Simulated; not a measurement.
Zn₂S⁺. Charge 1, multiplicity 2. Geometry relaxed at r2SCAN-D4/def2-TZVP.

```tsv
atom	x (Å)	y (Å)	z (Å)
Zn1	0.326	-0.098	1.825
Zn2	-0.425	-0.684	-1.673
S3	0.099	0.782	-0.152
```

The structure comes from a short search, and lower isomers may exist.

(1) Estimate the harmonic wavenumbers at UKS r2SCAN-D4/def2-TZVP (unscaled). Is this a minimum?

Answers

(1) 63, 321, 333 cm⁻¹. Yes, no mode is imaginary beyond noise. Zero-point energy 4.3 kJ/mol. Run time 22 s (4 threads of Arm Neoverse V1 on a shared host).
